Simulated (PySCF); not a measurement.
Gd(II) with different ligands

Computed with PySCF 2.14.0, PBE0, def2-SVP on the ligands, density fitting, scalar-relativistic core potentials, no spin-orbit coupling, vacuum. The metal has lcecp-0-SVP with ECP54. Each complex is relaxed within the symmetry of a template of the same shape. Distances are means of the shortest metal–ligand contacts, charges and spins Mulliken's; removal energies are rigid, with the ligand's formal charge and no counterpoise, so too large; for an anion taken off a cation in vacuum most of it is the attraction of opposite charges, and multiply charged cations can part far more cheaply with an electron moved from ligand to metal. lcecp potentials hold a fixed number of 4f electrons in the core, out of states, spins and gaps. Ligands: NC cyanide bound by N.

```
    complex     point group  M–first ligand (Å)  charge on M (e)  removal of one first-named ligand (eV)  strongest infrared band, degenerate modes summed (cm⁻¹)  unstable modes (below −25 cm⁻¹)
 [Gd(OH)3]−             D3h               2.255             0.55                                    4.76                                                      228                                0
 [Gd(NC)3]−             D3h               2.452             0.88                                    3.75                                                     2180                                0
[Gd(NH2)3]−  C1, nearly D3h               2.419             0.42                                    4.43                                                      359                                0
[Gd(CH3)3]−              C3               2.696             0.69                                    3.63                                                        –                         3 (soft)
 [Gd(CN)3]−             D3h               2.615             0.81                                    3.64                                                      264                                0
```

Q: A further member has point group nearly C3h, M–first ligand (Å) 2.838, charge on M (e) 0.41, removal of one first-named ligand (eV) 3.82, strongest infrared band, degenerate modes summed (cm⁻¹) 230, unstable modes (below −25 cm⁻¹) 0. Which complex is it?

A: [Gd(SH)3]−. The answer isn't unique; the calculation gave this one.

Members with unstable modes aren't minima as they stand: saddle points kept by symmetry or, where the modes are soft, flat surfaces and noise. Moved off a saddle point of the template and relaxed again: [Gd(SH)3]−, [Gd(NH2)3]−, [Gd(CH3)3]−. One start shape was tried for each, so a minimum needn't be the lowest isomer. Oxidation states forced by the potential, rare, strongly oxidising or of another configuration in reality: [Gd(OH)3]−, [Gd(SH)3]−, [Gd(NC)3]−, [Gd(NH2)3]−, [Gd(CH3)3]−, [Gd(CN)3]−.

Run times: 24 timed runs behind this (inputs of 7 to 13 atoms) took 1.2 s to 5.8 min of wall time each (median 28 s), on 2 threads of various Arm Neoverse and Intel Xeon processors. The hosts were shared, so the times are rough.
